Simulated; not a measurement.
The numbers below are computed, except where a source is named.
Question: Code: a radial shooting solver on a logarithmic mesh with Libxc functionals. Model: non-relativistic Kohn-Sham, PBE, spin-polarised, spherical densities, point nucleus; open shells are filled with parallel spins first (spin-orbit coupling, left out, can overturn this in heavy ions). Each species is in its NIST ground configuration. Rank Pu3+, Bk3+, No3+, Np3+, Am3+, Md3+, Es3+, U3+, Lr3+, Pa3+, Fm3+, Ac3+, Th3+, Cm3+, Cf3+ by radius at which the density is 0.001 e/bohr^3 (bohr), largest first.

Answer: Ac3+ 3.77, Th3+ 3.73, Pa3+ 3.69, U3+ 3.64, Np3+ 3.60, Pu3+ 3.57, Am3+ 3.53, Cm3+ 3.50, Bk3+ 3.47, Cf3+ 3.43, Es3+ 3.40, Fm3+ 3.38, Md3+ 3.35, No3+ 3.32, Lr3+ 3.30.

Cost: 30 timed runs behind this took 0.25 to 0.29 s of wall time each (median 0.27 s), on one thread (processor not recorded).
